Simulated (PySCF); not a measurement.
Geometry:
```csv
atom,x (Å),y (Å),z (Å)
Ru1,0.144,0.349,-0.397
C2,-0.884,0.465,1.593
C3,0.159,1.450,1.589
C4,1.397,0.778,1.447
C5,1.132,-0.630,1.362
C6,-0.276,-0.819,1.478
H7,-1.949,0.657,1.705
H8,0.019,2.526,1.678
H9,2.381,1.244,1.410
H10,1.875,-1.420,1.268
H11,-0.794,-1.777,1.485
C12,1.460,0.255,-1.713
O13,2.293,0.207,-2.497
C14,-0.865,1.514,-1.445
O15,-1.491,2.250,-2.060
Si16,-0.929,-1.376,-1.492
F17,-0.266,-2.829,-1.201
F18,-1.000,-1.279,-3.106
F19,-2.469,-1.571,-1.022
```

Geometry: PBE0-D3(BJ)/def2-SVP; GIAO shifts from PySCF 2.14, gas phase, scalar relativity only through the core potential, averaged over equivalent atoms.

At PBE0/pcSseg-1 (def2-TZVP on Ru) (293 basis functions):
| atoms | δ (ppm) |
| --- | --- |
| C12/C14 | 220.2 |
| C2/C3/C4/C5/C6 | 90.1 |
| H7/H8/H9/H10/H11 | 5.16 |
| O13/O15 | 411.2 |
| Si16 | 25.0 |
| F17/F18/F19 | -75.4 |

δ = σ(ref) − σ, references computed at the same level: TMS for 13C (σ = 184.41 ppm) and 1H (σ = 31.27 ppm) and 29Si (σ = 351.99 ppm); 17O (σ = 334.56 ppm) against H2O; 19F (σ = 177.25 ppm) against CFCl3.

Question: Predict the values at B3LYP/pcSseg-1 (def2-TZVP on Ru) on the same geometry.

Answer: 
```json
{"atoms": "C12/C14", "δ at B3LYP/pcSseg-1 (def2-TZVP on Ru)": "220.6", "change": "+0.4"}
{"atoms": "C2/C3/C4/C5/C6", "δ at B3LYP/pcSseg-1 (def2-TZVP on Ru)": "90.9", "change": "+0.8"}
{"atoms": "H7/H8/H9/H10/H11", "δ at B3LYP/pcSseg-1 (def2-TZVP on Ru)": "5.09", "change": "-0.07"}
{"atoms": "O13/O15", "δ at B3LYP/pcSseg-1 (def2-TZVP on Ru)": "412.7", "change": "+1.5"}
{"atoms": "Si16", "δ at B3LYP/pcSseg-1 (def2-TZVP on Ru)": "22.9", "change": "-2.1"}
{"atoms": "F17/F18/F19", "δ at B3LYP/pcSseg-1 (def2-TZVP on Ru)": "-77.9", "change": "-2.5"}
```

Shifts are taken against calculated references (same method and geometry level): TMS for 13C (σref 179.24) and 1H (σref 31.38) and 29Si (σref 337.86); H2O for 17O (σref 334.04); CFCl3 for 19F (σref 171.94).

The largest change is at F17/F18/F19 (fluorine bonded to Si). Cost: 293 basis functions.

Ru is described by an effective core potential, so it has no shielding of its own here; spin–orbit effects on the atoms bonded to it, which can be large, are absent, and the values of these neighbours are rough. Unscaled 19F shifts against computed CFCl3 carry errors that often reach 10 to 50 ppm. Unscaled 17O shifts of doubly bonded oxygen tend to come out too high, by tens of ppm or more. Experimental scales use liquid or dissolved standards, which lie at an offset from isolated H2O (liquid H2O: subtract about 36 ppm).

Wall-clock times with 19 atoms in the input: B3LYP/pcSseg-1 Ru:def2-TZVP NMR shielding, 33 s; PBE0/pcSseg-1 Ru:def2-TZVP NMR shielding, 45 s. They ran on 2 threads of AMD EPYC 9R45. This isn't a like-for-like benchmark. The hosts were shared with other jobs, which can slow a run.
